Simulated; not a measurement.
Values are calculated unless marked as measured or tabulated.
All-electron atom: As3+ in [Ar] 3d10 4s2 (the NIST ground configuration). Code: a radial shooting solver on a logarithmic mesh with Libxc functionals. Model: Dirac Kohn-Sham, B86b exchange with PBE correlation, spin-unpolarised, spherical densities, point nucleus.

Unscreened Slater integrals over Kohn-Sham orbitals (eV). Large and small components are both included.

\begin{tabular}{lr}
integral & value \\ \hline
F0(4s1/2,4s1/2) & 14.059 \\
F0(4s1/2,3d5/2) & 17.763 \\
G2(4s1/2,3d5/2) & 1.7553 \\
F0(4s1/2,3d3/2) & 17.777 \\
G2(4s1/2,3d3/2) & 1.7335 \\
F0(4s1/2,3p3/2) & 17.927 \\
G1(4s1/2,3p3/2) & 1.2443 \\
F0(3d5/2,3d5/2) & 37.213 \\
F2(3d5/2,3d5/2) & 17.540 \\
F4(3d5/2,3d5/2) & 10.977 \\
F0(3d5/2,3d3/2) & 37.336 \\
F2(3d5/2,3d3/2) & 17.594 \\
G2(3d5/2,3d3/2) & 17.565 \\
G4(3d5/2,3d3/2) & 10.993 \\
F0(3d5/2,3p3/2) & 38.235 \\
F2(3d5/2,3p3/2) & 18.228 \\
G1(3d5/2,3p3/2) & 22.223 \\
G3(3d5/2,3p3/2) & 13.662 \\
F0(3d3/2,3d3/2) & 37.461 \\
F2(3d3/2,3d3/2) & 17.650 \\
F0(3d3/2,3p3/2) & 38.361 \\
F2(3d3/2,3p3/2) & 18.275 \\
G1(3d3/2,3p3/2) & 22.250 \\
G3(3d3/2,3p3/2) & 13.682 \\
F0(3p3/2,3p3/2) & 39.648 \\
F2(3p3/2,3p3/2) & 19.833 \\
\end{tabular}

Time and hardware: the calculation behind this took 0.09 s on one thread (processor not recorded).
